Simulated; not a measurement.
Q: All-electron atom: Es2+ in [Rn] 5f11 (the NIST ground configuration). Method: Dirac Kohn-Sham, exchange-only PBE, spin-unpolarised, spherical densities, finite nucleus; open shells fill j = l - 1/2 first; Fermi nuclear charge, rms radius 5.85 fm (estimated from 0.836 A^(1/3) + 0.57 fm); computed with a radial shooting solver on a logarithmic mesh with Libxc functionals. Some entries of the table are withheld. Estimate them.

orbital  occ.  eigenvalue (eV)  r(max) (bohr)
1s1/2       2        -138601.6       0.007067
2s1/2       2        -26645.84        0.04325
2p1/2       2        -25799.16        0.03013
2p3/2       4        -20250.00        0.04002
3s1/2       2        -6888.683         0.1226
3p1/2       2        -6492.915         0.1129
3p3/2       4        -5189.945         0.1323
3d3/2       4        -4564.708         0.1011
3d5/2       6        -4312.365         0.1062
4s1/2       2        -1835.681         0.2720
4p1/2       2        -1651.453         0.2671
4p3/2       4        -1299.382         0.3039
4d3/2       4              (1)         0.2906
4d5/2       6              (2)         0.3008
4f5/2       6        -560.2083         0.2515
4f7/2       8        -542.8619         0.2559
5s1/2       2              (3)         0.5545
5p1/2       2        -353.2340         0.5660
5p3/2       4        -262.8935         0.6397
5d3/2       4        -151.8070         0.6785
5d5/2       6        -138.4194         0.7017
6s1/2       2         -70.7915          1.167
6p1/2       2         -48.4508          1.265
6p3/2       4         -34.7002          1.485
5f5/2       6              (4)         0.8406
5f7/2       5              (5)         0.8588
7s1/2       0         -15.2210          2.985
6d3/2       0         -12.8552          2.117
6d5/2       0         -12.1532          2.253

A: 
(1) 4d3/2 eigenvalue (eV): -1007.593
(2) 4d5/2 eigenvalue (eV): -944.7295
(3) 5s1/2 eigenvalue (eV): -428.9973
(4) 5f5/2 eigenvalue (eV): -18.4839
(5) 5f7/2 eigenvalue (eV): -16.7028

Timing: the run behind this needed 0.23 s of wall time on one thread (processor not recorded).
